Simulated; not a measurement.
# MP2, SCS-MP2 and SOS-MP2 from spin components

System: C$_{2}$H (SMILES [C-]#C), charge -1, singlet, geometry from GFN2-xTB (a gas-phase anion, described here without diffuse functions). Level: MP2/def2-SVP. Sums are taken with unrounded values, so a last digit can differ.

The program was given this input:
Input:
```yaml
crystal:
  periodic: [false, false, false]
  atoms:
    - {symbol: C, position_ang: [-0.00000000, -0.00000000, -0.47996454]}
    - {symbol: C, position_ang: [0.00000000, 0.00000000, 0.74605881]}
    - {symbol: H, position_ang: [-0.00000000, -0.00000000, -1.59656562]}
basis:
  gaussian:
    orbitals: def2-SVP
total_charge: -1
magnetization: {spin_polarized: false}
correlation: {method: mp2}
```

It gave an SCF energy of -76.130298 Eh, a same-spin correlation energy of -0.062232 Eh and an opposite-spin one of -0.187992 Eh.

Task: Work out the MP2, SCS-MP2 (6/5 and 1/3) and SOS-MP2 (1.3 and 0) correlation and total energies.

Result: MP2: -0.187992 + (-0.062232) = -0.250224 Eh, total -76.380523 Eh, as the program printed. SCS-MP2: 1.2 × (-0.187992) + (-0.062232)/3 = -0.246335 Eh, total -76.376633 Eh. SOS-MP2: 1.3 × (-0.187992) = -0.244390 Eh, total -76.374688 Eh. Opposite spins carry 75 % of the MP2 correlation; same-spin pairs are already kept apart by exchange.
